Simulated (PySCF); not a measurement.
**Radial density of Am⁺ (americium, charge +1)**

UHF, [Rn] 5f6 6d1 7s1, one real determinant (an excited configuration). Computed with PySCF 2.14 in cc-pVDZ-X2C, with the spin-free X2C one-electron Hamiltonian (Gaussian nucleus).

```
r (bohr)  4πr²ρ (e/bohr)  4πr²(ρα − ρβ)
  0.0110           133.9         0.0012
  0.0185           123.1         0.0019
  0.0311           174.8         0.0071
  0.0524           170.5         0.0095
  0.0881           162.0         0.1362
   0.148           150.4         0.8078
   0.249           128.4         1.3369
   0.419           70.19         0.0313
   0.705           40.66         3.9948
    1.19           16.53         5.1054
    1.99           5.562         1.5976
    3.35          0.8513         0.6534
    5.64          0.1190         0.1182
    9.49       0.0003498         0.0003
```

Densities and radii are taken from the X2C orbitals without a picture-change correction, which distorts them close to the nucleus.

⟨L²⟩ = 18.08 against 30 for a pure H term, so this real determinant mixes terms. Spin-orbit coupling, absent here, splits the open shell strongly.
